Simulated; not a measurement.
The krypton ion Kr20+, configuration [Ne] 3p4 4f2 (not the ground configuration). All-electron calculation, Dirac Kohn-Sham, LDA (Slater exchange, Perdew-Wang correlation), spin-unpolarised, spherical densities, finite nucleus; open shells fill j = l - 1/2 first; Fermi nuclear charge, rms radius 4.1884 fm. Program: a radial shooting solver on a logarithmic mesh with Libxc functionals.

Spin-orbit splittings of the eigenvalues, e(l+1/2) - e(l-1/2), with zeta = 2 splitting/(2l+1) and mean radii in bohr:

shell  occ.  splitting (eV)  zeta (eV)  <r> j=l-1/2  <r> j=l+1/2
2p        6           54.97      36.65       0.1553       0.1592
3p        4           12.20      8.135       0.4432       0.4493
4f        2          0.2955    0.08444       0.7876       0.7886

Cost: the run behind this needed 0.09 s on one thread of Arm Neoverse N1. The host was shared with other jobs, which can slow a run.
